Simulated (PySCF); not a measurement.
C5H10OSi.
Structure used (PBE0-D3(BJ)/def2-SVP), in Å, numbered top down from 1:
```xyz
17
C5H10OSi angstrom
C     -0.6064   -1.9370    0.1140
C     -0.1928   -0.6587    0.0751
O     -0.9980    0.4117   -0.1256
C     -2.3678    0.1941   -0.3028
C      1.2134   -0.2340    0.2335
C      1.5141    1.0680    1.0034
Si     1.9369    1.1662   -0.7995
H      0.1223   -2.7267    0.2948
H     -1.6447   -2.2305   -0.0376
H     -2.8329    1.1790   -0.4378
H     -2.8155   -0.3015    0.5767
H     -2.5675   -0.4259   -1.1946
H      1.8913   -1.0672    0.4428
H      0.6279    1.6165    1.3387
H      2.3067    1.0149    1.7568
H      3.3584    1.0451   -1.2115
H      1.0680    1.9322   -1.7229
```

Method used: core-valence-separated Tamm–Dancoff BHandHLYP/aug-pcX-1 (pcseg-1 on H, def2-SVPD on Si) in PySCF, non-relativistic, gas phase, PBE0-D3(BJ)/def2-SVP geometry. The energies are unshifted.

The lowest roots of each edge with f over 0.003 (five at most, numbered afresh; weaker and dark ones are left out), with transition dipoles (au) in the frame of the coordinates:

| root | edge | E (eV) | f | μx | μy | μz |
| --- | --- | --- | --- | --- | --- | --- |
| 1 | C | 283.23 | 0.0485 | 0.0136 | -0.0073 | -0.0821 |
| 2 | C | 284.66 | 0.0268 | 0.0263 | 0.0424 | -0.0368 |
| 3 | C | 284.69 | 0.0726 | -0.0147 | 0.0064 | 0.1008 |
| 4 | C | 284.88 | 0.0356 | -0.0235 | -0.0191 | 0.0647 |
| 5 | C | 285.14 | 0.0064 | -0.0014 | -0.0302 | 0.0003 |
| 6 | O | 533.89 | 0.0131 | 0.0036 | -0.0026 | -0.0314 |
| 7 | O | 534.29 | 0.0166 | 0.0310 | 0.0173 | 0.0026 |
| 8 | O | 535.42 | 0.0044 | -0.0127 | 0.0123 | -0.0051 |
| 9 | O | 535.69 | 0.0038 | 0.0169 | -0.0008 | 0.0004 |

Task: Molecules are fixed in this frame and the field points along (0, 1, 1)/√2. What effective strengths 3 f cos²θ do the roots have (θ between field and μ)?

Result: root 1 (C1): 0.083, root 2 (C6): 0.000, root 3 (C2): 0.120, root 4 (C5): 0.022, root 5 (C1): 0.009, root 6 (O3): 0.023, root 7 (O3): 0.008, root 8 (O3): 0.001, root 9 (O3): 0.000. Root 3 is the strongest. Averaged over all orientations cos²θ is 1/3, which gives f back.

One conformer stands for the species.

Time and hardware: the PySCF run behind this (17 atoms in its input) needed 42 s (wall time) on one thread of Arm Neoverse V1, with a peak memory of 1.1 GiB. The host was shared, so the time is rough.
